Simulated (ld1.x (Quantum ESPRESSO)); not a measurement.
# Logarithmic derivatives: palladium (Pd), TM semilocal

ld1.x (Quantum ESPRESSO) 7.5 input, shortened:

```
&input
   title='Pd', zed=46., rel=1, dft='WC', iswitch=3,
   config='[Kr] 4d9 5s0 5p0'
 /
 &inputp
   pseudotype=1, tm=.true., lloc=1,
   nlcc=.true., new_core_ps=.true., rcore=0.80
 /
3
4S  1  0   2.00   0.00  1.50  1.50  0.0
4D  3  2   9.00   0.00  1.50  1.50  0.0
4P  2  1   6.00   0.00  1.45  1.45  0.0
 &test
   configts(1)='4s2 4p6 4d9 5s0 5p0'
 /
```

The phase is arctan(r·u′/u) with u = r·R(r), unwrapped; energies in Ry, scanned from -9 to 5 Ry. A pole is an energy at which the radial function vanishes at the test radius. The pseudo phase is shifted by a multiple of π to meet the all-electron one at the reference energy, and phase errors are pseudo minus all-electron; the curves can meet again beyond the range given. Levels narrower than the energy grid can be missing from the lists of poles.

| channel | radius (bohr) | reference energy (Ry) | poles, all-electron | poles, pseudo | unbroken range about the reference energy with phases within 0.05 rad | phase error 1 Ry above the reference energy (rad) |
| --- | --- | --- | --- | --- | --- | --- |
| s | 1.65 | -7.10 | -6.44 | -6.45 | below -2.5 | -0.005 |
| p | 1.65 | -4.59 | -3.54 | -3.55 | below 1.5 | -0.002 |
| d | 1.65 | -1.07 | 1.09 | 1.09 | the whole range | +0.000 |

Phases in the p channel:

```
E (Ry)  all-electron  pseudo
 -9.00         1.300   1.298
 -8.52         1.281   1.280
 -8.04         1.258   1.256
 -7.56         1.226   1.224
 -7.08         1.181   1.178
 -6.60         1.109   1.105
 -6.12         0.974   0.969
 -5.64         0.643   0.635
 -5.16        -0.309  -0.315
 -4.68        -1.138  -1.138
 -4.20        -1.417  -1.418
 -3.72        -1.540  -1.541
 -3.24        -1.610  -1.613
 -2.76        -1.658  -1.662
 -2.28        -1.695  -1.700
 -1.80        -1.726  -1.733
 -1.32        -1.755  -1.763
 -0.84        -1.783  -1.794
 -0.36        -1.811  -1.826
  0.12        -1.841  -1.861
  0.60        -1.875  -1.902
  1.08        -1.915  -1.951
  1.56        -1.962  -2.014
  2.04        -2.022  -2.099
  2.52        -2.099  -2.218
  3.00        -2.205  -2.396
  3.48        -2.356  -2.670
  3.96        -2.578  -3.068
  4.44        -2.895  -3.514
  4.92        -3.288  -3.870
```

Timing: the calculation behind this needed 1.9 s of wall time on one thread (processor not recorded).
